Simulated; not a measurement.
P VI, 10 electrons, occupied as [Ne] (the NIST ground configuration). All-electron calculation, scalar-relativistic Kohn-Sham, PBE, spin-polarised, spherical densities, finite nucleus; Fermi nuclear charge, rms radius 3.1889 fm. Program: a radial shooting solver on a logarithmic mesh with Libxc functionals.

Normalised radial functions P(r) = r R(r), r in bohr:

r,2s
0.0119,0.3092
0.01679,0.4030
0.02387,0.5101
0.03367,0.6097
0.04788,0.6732
0.06753,0.6448
0.09526,0.4615
0.1355,0.0627
0.1911,-0.5068
0.2695,-1.0946
0.3832,-1.4367
0.5406,-1.3200
0.7686,-0.8358
1.084,-0.3448
1.529,-0.0800
2.175,-0.0078
3.068,-0.0003
4.362,0.0000

2s: eigenvalue -249.12 eV, 1 radial node at r = 0.141 bohr, <r> = 0.515 bohr, 90 % of the charge inside 0.808 bohr.

The run behind this needed 1.2 s (wall time) on one thread (processor not recorded).
